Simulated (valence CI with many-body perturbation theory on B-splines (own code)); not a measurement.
## Md20+: calculated level list

Calculated by valence CI with perturbative core correlation (CI+MBPT): three valence electrons over a frozen Dirac-Fock core [Xe] 4f14 5d10, a basis of 7 s, 7 p, 7 d, 7 f, 4 g, 2 h functions for each j, with the one-electron correlation potential Σ1 (screened to all orders), the two-electron term Σ2, the three-electron term Σ3, Breit, model QED; selected single and double excitations, second order for the rest, scaled by the run's own slope (own B-spline code, finite nucleus).

No measured spectrum was set against this ion. As an estimate, terms of the open shell hold to a few per cent of their energy, and close levels can change places; configurations with another count of f electrons can be misplaced by thousands of cm⁻¹. Excitations out of the core, of the other parity, are not computed and may begin above about 119 eV (a cautious bound); beyond it only levels of the ground parity were kept, without lifetimes.

Levels 91 to 135 of 201, with energies above the lowest level, (5f5/2 6s^2) J=5/2. "Leading %" is the weight of the configuration and term that name the level; weights of strongly mixed levels are sums over their largest components and can fall short. In the jj column 3d3/2^4 stands for four electrons in 3d with j = 3/2.

| No. | Configuration | Term | J | E (cm⁻¹) | Leading % | Second component | Leading jj |
| --- | --- | --- | --- | --- | --- | --- | --- |
| 91 | 5f2 6p | 2D° | 3/2 | 462580 | 29 | 25 % 5f2 6p 4D° | 5f5/2 5f7/2 6p1/2 (89 %) |
| 92 | 5f2 6p | 4G° | 11/2 | 463770 | 47 | 31 % 5f2 6p 2H° | 5f5/2 5f7/2 6p1/2 (54 %) |
| 93 | 5f2 6p | 4P° | 1/2 | 467630 | 44 | 31 % 5f2 6p 4D° | 5f5/2 5f7/2 6p1/2 (99 %) |
| 94 | 5f2 6p | 2F° | 5/2 | 470660 | 31 | 17 % 5f2 6p 4D° | 5f5/2 5f7/2 6p1/2 (90 %) |
| 95 | 5f2 6p | 2F° | 7/2 | 479220 | 32 | 31 % 5f2 6p 4D° | 5f7/2^2 6p1/2 (99 %) |
| 96 | 5f2 6p | 4D° | 3/2 | 481560 | 39 | 24 % 5f2 6p 2P° | 5f5/2 5f7/2 6p1/2 (95 %) |
| 97 | 5f2 6p | 2H° | 11/2 | 484140 | 47 | 36 % 5f2 6p 2I° | 5f7/2^2 6p1/2 (55 %) |
| 98 | 5f2 6p | 2G° | 9/2 | 484940 | 33 | 29 % 5f2 6p 2H° | 5f7/2^2 6p1/2 (98 %) |
| 99 | 5f2 6p | 2K° | 13/2 | 487910 | 39 | 34 % 5f2 6p 2I° | 5f7/2^2 6p1/2 (78 %) |
| 100 | 5f2 6p | 2P° | 3/2 | 499390 | 29 | 23 % 5f2 6p 4P° | 5f7/2^2 6p1/2 (94 %) |
| 101 | 5f2 6p | 2F° | 5/2 | 502300 | 34 | 22 % 5f2 6p 2D° | 5f7/2^2 6p1/2 (94 %) |
| 102 | 5f 6s 6p | 4F | 7/2 | 538900 | 43 | 26 % 5f 6s 6p 4G | 5f5/2 6s 6p3/2 (98 %) |
| 103 | 5f2 6p | 2P° | 1/2 | 540010 | 85 | 10 % 5f2 6p 4D° | 5f7/2^2 6p1/2 (90 %) |
| 104 | 5f 6s 6p | 4F | 5/2 | 540530 | 47 | 24 % 5f 6s 6p 4D | 5f5/2 6s 6p3/2 (100 %) |
| 105 | 5f 6s 6p | 4D | 3/2 | 546240 | 62 | 30 % 5f 6s 6p 4F | 5f5/2 6s 6p3/2 (99 %) |
| 106 | 5f 6s 6p | 4G | 9/2 | 549310 | 53 | 25 % 5f 6s 6p 4F | 5f5/2 6s 6p3/2 (82 %) |
| 107 | 5f 6s 6p | 4D | 1/2 | 551060 | 100 |  | 5f5/2 6s 6p3/2 (100 %) |
| 108 | 5f 6p2 | 2F° | 5/2 | 563230 | 39 | 31 % 5f 6p2 4G° | 5f5/2 6p1/2^2 (97 %) |
| 109 | 5f 6s 6p | 2F | 5/2 | 570270 | 59 | 29 % 5f 6s 6p 4D | 5f5/2 6s 6p3/2 (65 %) |
| 110 | 5f 6s 6p | 4G | 11/2 | 570830 | 100 |  | 5f7/2 6s 6p3/2 (100 %) |
| 111 | 5f 6s 6p | 2F | 7/2 | 572550 | 42 | 29 % 5f 6s 6p 4D | 5f7/2 6s 6p3/2 (98 %) |
| 112 | 5f 6s 6p | 2G | 9/2 | 575490 | 60 | 39 % 5f 6s 6p 4F | 5f7/2 6s 6p3/2 (82 %) |
| 113 | 5f 6s 6p | 2G | 7/2 | 583580 | 71 | 13 % 5f 6s 6p 4G | 5f5/2 6s 6p3/2 (96 %) |
| 114 | 5f 6s 6p | 2D | 3/2 | 584190 | 60 | 24 % 5f 6s 6p 4D | 5f5/2 6s 6p3/2 (62 %) |
| 115 | 5f 6s 6p | 2F | 5/2 | 585510 | 47 | 43 % 5f 6s 6p 2D | 5f7/2 6s 6p3/2 (66 %) |
| 116 | 5f 6s 6p | 2D | 3/2 | 597640 | 97 |  | 5f7/2 6s 6p3/2 (63 %) |
| 117 | 5f 6p2 | 2F° | 7/2 | 597900 | 34 | 18 % 5f 6p2 4D° | 5f7/2 6p1/2^2 (97 %) |
| 118 | 5f 6s 6p | 2F | 7/2 | 605800 | 64 | 18 % 5f 6s 6p 2G | 5f7/2 6s 6p3/2 (97 %) |
| 119 | 5f 6s 6p | 2G | 9/2 | 611990 | 82 | 12 % 5f 6s 6p 4G | 5f7/2 6s 6p3/2 (98 %) |
| 120 | 5f 6s 6p | 2D | 5/2 | 616580 | 77 | 9 % 5f 6s 6p 4D | 5f7/2 6s 6p3/2 (96 %) |
| 121 | 6s 6p2 | 4P | 3/2 | 664020 | 90 | 7 % 6s 6p2 2D | 6s 6p1/2 6p3/2 (99 %) |
| 122 | 6s 6p2 | 2D | 5/2 | 688000 | 58 | 39 % 6s 6p2 4P | 6s 6p1/2 6p3/2 (96 %) |
| 123 | 5f2 6p | 4H° | 7/2 | 695530 | 35 | 23 % 5f2 6p 2G° | 5f5/2^2 6p3/2 (98 %) |
| 124 | 5f2 6p | 4H° | 9/2 | 697380 | 34 | 29 % 5f2 6p 2H° | 5f5/2^2 6p3/2 (94 %) |
| 125 | 5f2 6p | 4I° | 11/2 | 706840 | 34 | 26 % 5f2 6p 2I° | 5f5/2^2 6p3/2 (88 %) |
| 126 | 5f2 6p | 4G° | 5/2 | 707160 | 73 | 18 % 5f2 6p 2F° | 5f5/2^2 6p3/2 (98 %) |
| 127 | 5f2 6p | 4D° | 1/2 | 708530 | 72 | 23 % 5f2 6p 2P° | 5f5/2^2 6p3/2 (95 %) |
| 128 | 5f2 6p | 4F° | 3/2 | 708650 | 35 | 26 % 5f2 6p 4D° | 5f5/2^2 6p3/2 (93 %) |
| 129 | 6s 6p2 | 2D | 3/2 | 713190 | 61 | 33 % 6s 6p2 2P | 6s 6p1/2 6p3/2 (96 %) |
| 130 | 6s 6p2 | 2P | 1/2 | 713820 | 70 | 28 % 6s 6p2 4P | 6s 6p1/2 6p3/2 (98 %) |
| 131 | 5f2 6p | 4G° | 7/2 | 717210 | 28 | 21 % 5f2 6p 2F° | 5f5/2^2 6p3/2 (86 %) |
| 132 | 5f2 6p | 4F° | 5/2 | 718040 | 43 | 12 % 5f2 6p 4D° | 5f5/2^2 6p3/2 (79 %) |
| 133 | 5f2 6p | 4G° | 9/2 | 723190 | 40 | 30 % 5f2 6p 2H° | 5f5/2 5f7/2 6p3/2 (99 %) |
| 134 | 5f2 6p | 2H° | 11/2 | 724110 | 39 | 27 % 5f2 6p 4H° | 5f5/2 5f7/2 6p3/2 (93 %) |
| 135 | 5f2 6p | 4I° | 13/2 | 728270 | 66 | 20 % 5f2 6p 4H° | 5f5/2 5f7/2 6p3/2 (94 %) |

Time and hardware: the calculation behind this took 1.7 min of wall time on one thread of Intel Xeon at 2.3 GHz. The host was shared with other jobs.
